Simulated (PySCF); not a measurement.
**A survey of 33S NMR shifts**

Theoretical values (PySCF): GFN2-xTB geometry, shieldings: GIAO PBE0/pcSseg-1. One conformer, in vacuum, non-relativistic Hamiltonian, fast rotation and ring inversion assumed for equivalent nuclei.

Shieldings were converted by a linear fit to measured shifts: 33S: δ = 158.28 − 0.937σ (rms 33.3 ppm, 20 shifts vs sulfate, solution or neat liquid). A few per cent of atoms miss by over 2 rms, more outside the fitted compound classes.

Question: Give the 33S shifts of `C[Si](C)(C)c1pc(F)cs1`, `CS[SiH](P)P`, `O=Cc1cnsc1`.

Answer: 
| compound | environment | δ (ppm) |
| --- | --- | --- |
| C[Si](C)(C)c1pc(F)cs1 | aromatic ring sulfur | -34 |
| CS[SiH](P)P | sulfur bonded to C, Si | -496 |
| O=Cc1cnsc1 | aromatic ring sulfur | 68 |

Question: Order these by 33S shift, lowest first.
A. C#Cc1pcc(C=O)s1
B. O=c1ccsc(C(F)=C(F)F)c1
C. O=C(F)c1sccc1F
D. O=S(=O)(O)c1cccnc1
E. CO[Si@](C)(O)S

Answer: E (-497 ppm, sulfur bonded to Si, H), B (-210 ppm, ring sulfur), C (-116 ppm, aromatic ring sulfur), D (-29 ppm, sulfonyl sulfur), A (48 ppm, aromatic ring sulfur).

Time and hardware: 8 timed runs behind this (PBE0/pcSseg-1 NMR shielding; inputs of 10 to 20 atoms) took 17 s to 2.7 min of wall time each (median 29 s), on one thread of various Arm Neoverse processors (where recorded). Some hosts were shared with other jobs.
